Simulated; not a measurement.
The gradient vanishes at this geometry of O2Zr (point group C∞v).

```xyz
3

O      0.0000     0.0000    -1.4628
O      0.0000     0.0000    -0.1714
Zr     0.0000     0.0000     1.6342
```
Charge 0, spin multiplicity 1.

Q: Minimum or saddle, according to PBE/def2-TZVP with def2 ECPs, restricted as run?

A: Minimum. Vibrational wavenumbers (cm⁻¹): 289, 289, 582, 1260. Another start of this set ends 138.2 kcal/mol lower at this level (a bent chain O–Zr–O; C2v). Spin–orbit coupling is left out, which matters for heavy atoms. The multiplicity was held at 1; other spin states were not compared, and one may lie lower.
